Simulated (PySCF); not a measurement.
Isomers of C6H11P, mass 114.060 u with the commonest isotopes. Level of theory: CAM-B3LYP/def2-SVPD in PySCF (dipole) on a GFN2-xTB geometry, gas phase. One conformer each, none proved a minimum here; rigid rotors.

Question: Order these by dipole moment, largest first.
A. `[CH:1]#[C:2][CH2:3][P:4](=[CH2:5])([CH3:6])[CH3:7]` with C2–C3–P4–C5 180°
B. `[CH3:1][C:2]1=[CH:3][P:4]1[CH:5]([CH3:6])[CH3:7]` with C3–P4–C5–C6 79°
C. `[CH:1]#[C:2][PH:3][CH2:4][CH2:5][CH2:6][CH3:7]` with C2–P3–C4–C5 -169°, P3–C4–C5–C6 -179°, C4–C5–C6–C7 180°
D. `[CH3:1][CH2:2][C:3]1=[CH:4][P:5]1[CH2:6][CH3:7]` with C1–C2–C3–C4 0°, C4–P5–C6–C7 -55°

Answer: A (2.62 D), D (1.83 D), B (1.67 D), C (1.40 D).

Question: Order these by out-of-plane moment Σ m c² = (Ia + Ib − Ic)/2, smallest first.
A. `[CH3:1][CH2:2][C:3]1=[CH:4][P:5]1[CH2:6][CH3:7]` with C1–C2–C3–C4 0°, C4–P5–C6–C7 -55°
B. `[CH:1]#[C:2][PH:3][CH2:4][CH2:5][CH2:6][CH3:7]` with C2–P3–C4–C5 -169°, P3–C4–C5–C6 -179°, C4–C5–C6–C7 180°
C. `[CH3:1][C:2]1=[CH:3][P:4]1[CH:5]([CH3:6])[CH3:7]` with C3–P4–C5–C6 79°
D. `[CH:1]#[C:2][CH2:3][P:4](=[CH2:5])([CH3:6])[CH3:7]` with C2–C3–P4–C5 180°

Answer: B (8.70 u·Å²), A (46.60 u·Å²), C (52.64 u·Å²), D (65.14 u·Å²).

Question: Order these by rotational constant C, largest first.
A. `[CH:1]#[C:2][CH2:3][P:4](=[CH2:5])([CH3:6])[CH3:7]` with C2–C3–P4–C5 180°
B. `[CH:1]#[C:2][PH:3][CH2:4][CH2:5][CH2:6][CH3:7]` with C2–P3–C4–C5 -169°, P3–C4–C5–C6 -179°, C4–C5–C6–C7 180°
C. `[CH3:1][C:2]1=[CH:3][P:4]1[CH:5]([CH3:6])[CH3:7]` with C3–P4–C5–C6 79°
D. `[CH3:1][CH2:2][C:3]1=[CH:4][P:5]1[CH2:6][CH3:7]` with C1–C2–C3–C4 0°, C4–P5–C6–C7 -55°

Answer: C (1413 MHz), A (1375 MHz), D (1079 MHz), B (688.1 MHz).

```csv
SMILES,point group,Ia (u·Å²),Ib (u·Å²),Ic (u·Å²),κ,μa (D),μb (D),μc (D)
C#CPCCCC,C1,67.39,684.45,734.44,-0.99,1.00,0.90,0.40
C#CCP(=C)(C)C,Cs,138.33,359.59,367.63,-0.97,2.60,0.00,0.39
CC1=CP1C(C)C,C1,159.10,303.75,357.56,-0.72,0.51,1.14,1.11
CCC1=CP1CC,C1,118.43,443.19,468.41,-0.96,1.14,1.36,0.41
```

Run times: 4 timed runs behind this (TDDFT CAM-B3LYP/def2-SVPD; inputs of 18 atoms) took 52 s to 2.2 min of wall time each, on one thread of Arm Neoverse V2 (where recorded). Some hosts were shared, so the times are rough.
